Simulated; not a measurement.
The numbers below are computed, except where a source is named.
The mendelevium ion Md83+, 18 electrons, occupied as [Ar].

Level of theory: scalar-relativistic Kohn-Sham, r2SCAN, spin-polarised, spherical densities, finite nucleus; meta-GGA in the generalised Kohn-Sham scheme; Fermi nuclear charge, rms radius 5.89 fm (estimated from 0.836 A^(1/3) + 0.57 fm) (a radial shooting solver on a logarithmic mesh with Libxc functionals).

Energy parts (eV):
total: -722956.11
kinetic: 937137.57
electron-nucleus: -1713157.83
Hartree: 60446.71
exchange-correlation: -7382.55

Orbitals (lengths in bohr, moments of r in powers of bohr):
orbital  occ.  eigenvalue (eV)       <r^4>      <r^2>
1s          2        -154133.2   1.170e-07  0.0001987
2s          2        -36004.96  0.00001470   0.002885
2p          6        -30324.39  0.00001465   0.002712
3s          2        -14101.71   0.0004272    0.01698
3p          6        -12484.97   0.0005106    0.01830

The highest occupied level is 3p at -12485.0 eV. For comparison, the ionisation energy in NIST's Atomic Spectra Database is 12130 eV (theoretical). In exact Kohn-Sham theory the highest level is minus the ionisation energy, but local and semilocal functionals leave it too shallow, through self-interaction and a potential that decays too fast; potentials with the right tail come closer. The density falls to 0.001 e/bohr^3 at r = 0.42 bohr. The electron density at the nucleus is 1.486e+07 e/bohr^3 (large components only).

Beside tabulated values, note that scalar-relativistic runs lack spin-orbit coupling.

Cost: the calculation behind this took 0.13 s of wall time on one thread (processor not recorded).
